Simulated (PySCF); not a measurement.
An unknown is described by computed data only.

Formula: C7H5NS.

* Dipole: 4.84 D [B3LYP/def2-SVPD]
* 13C NMR: chemical shifts (computed TMS as zero) by class: 132.5 (2 C), 126.1 (1 C), 125.5 (2 C), 123.0 (1 C), 102.1 (1 C) ppm [GIAO KT2/pcSseg-1]
* Triplet: lowest triplet excitation (Tamm–Dancoff): 4.08 eV [TDA B3LYP/def2-SVPD]
* Rotational structure: rotational constants A, B, C: 3.150, 0.857, 0.830 GHz [PBE0-D3(BJ)/def2-SVP]
* UV, first state: lowest singlet excitation: 4.96 eV (250 nm, f = 0.001) [TDDFT B3LYP/def2-SVPD]
* NMR, other nuclei: isotropic shieldings of nuclei other than C and H, by class: -53 (1 N), 476 (1 S) ppm [GIAO KT2/pcSseg-1]
* Polarisability: 104.0 au [B3LYP/def2-SVPD]

The electronic properties come from PySCF, for the isolated species, density fitting. Levels stand in brackets. Isolated species at its PBE0-D3(BJ)/def2-SVP geometry (one conformer only). NMR values are class means; diastereotopic atoms form classes of their own.

Task: Propose a structure and show how it fits.

Result: Numbering: `[N:1]#[C:2][S:3][c:4]1[cH:5][cH:6][cH:7][cH:8][cH:9]1`. Its formula, C7H5NS, gives 6 degrees of unsaturation: 1 ring and 5 π bonds in the structure found (Kekulé form). 7 carbons fall into 5 classes; from least to most shielded: aromatic CH carbon [C5/C9] (132.5 ppm, 2 C), aromatic CH carbon [C7] (126.1 ppm), aromatic CH carbon [C6/C8] (125.5 ppm, 2 C), substituted aromatic carbon [C4] (123.0 ppm), cyano carbon [C2] (102.1 ppm). The other shieldings belong to: -53 ppm, cyano nitrogen [N1]; 476 ppm, sulfur bonded to 2 C [S3]. S1 is mainly HOMO→LUMO (weight 0.98); the largest Löwdin shares of the orbital it empties are 0.51 on the sulfur bonded to 2 C, 0.21 on the cyano nitrogen, 0.16 on the cyano carbon and 0.05 on the substituted aromatic carbon, of the orbital it fills 0.20 on the substituted aromatic carbon, 0.20 on an aromatic CH carbon and 0.11 on each of 2 atoms of one kind (aromatic CH carbon). By its constants the optimised geometry is an asymmetric top. Structure: `N#CSc1ccccc1`. Computed isomers that give other values at the same levels: `c1ccc2sncc2c1` (rotational constant A: 3.282 GHz; this holds for the one conformer computed); `c1cc2ccsc2cn1` (smallest rotational constant: 0.936 GHz; this holds for the one conformer computed); `c1ccc2scnc2c1` (smallest rotational constant: 0.943 GHz; this holds for the one conformer computed). The assignments are read from this structure; whether some other isomer fits the data as well wasn't checked.

The values belong to the conformer `[N:1]#[C:2][S:3][c:4]1[cH:5][cH:6][cH:7][cH:8][cH:9]1`: C2–S3–C4–C5 -94°.

Wall-clock times with 14 atoms in the input: KT2/pcSseg-1 NMR shielding, 34 s; PBE0-D3(BJ)/def2-SVP geometry optimisation (4 runs), 34 to 75 s each; TDDFT B3LYP/def2-SVPD, 5 min. They ran on one thread of Arm Neoverse V1 (where recorded). This isn't a like-for-like benchmark. Some hosts were shared with other jobs, which can slow a run.
